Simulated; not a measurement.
CH4BFN2, SMILES `N=C(N)BF`. The species carries charge 0 and has multiplicity 1.

Z-matrix (Å, degrees):
```
C
N 1 1.361
B 1 1.570 2 118.0
N 1 1.284 2 120.6 3 -179.6
H 2 1.003 1 119.9 3 -13.1
H 2 1.006 1 118.4 3 -171.7
F 3 1.323 1 119.8 2 5.6
H 3 1.197 1 121.6 2 -175.5
H 4 1.017 1 109.7 2 177.6
```

**Question.** What are the harmonic wavenumbers in cm⁻¹ at PBE0-D4/def2-TZVP (finite differences of forces, unscaled)? (An estimate is asked.)

**Answer.** The calculation gave: 88, 198, 269, 414, 443, 544, 590, 861, 864, 903, 1098, 1117, 1177, 1330, 1478, 1625, 1677, 2634, 3518, 3611, 3748.

**Question.** Is this a minimum?

**Answer.** Yes, all 21 modes are real.

**Question.** Give the ideal-gas thermochemistry at 298.15 K and 1 bar (rigid rotor, harmonic oscillator; point group C1, symmetry number 1).

**Answer.** Zero-point energy 168.6 kJ/mol; H(298) − E = 186.3 kJ/mol; entropy 314.9 J/(mol·K), of which translation 162.5, rotation 106.8, vibration 45.6; G(298) − E = 92.4 kJ/mol. Modes under 100 cm⁻¹ are hindered rotations or soft bends, so the harmonic entropy is rough.

Wall-clock times of runs on this molecule (9 atoms): PBE0-D4/def2-TZVP relaxation, 32 s; PBE0-D4/def2-TZVP vibrational analysis, 2 min. They ran on 2 threads of AMD EPYC 7B13. The hosts were shared, so the times are rough. The program was a development build.
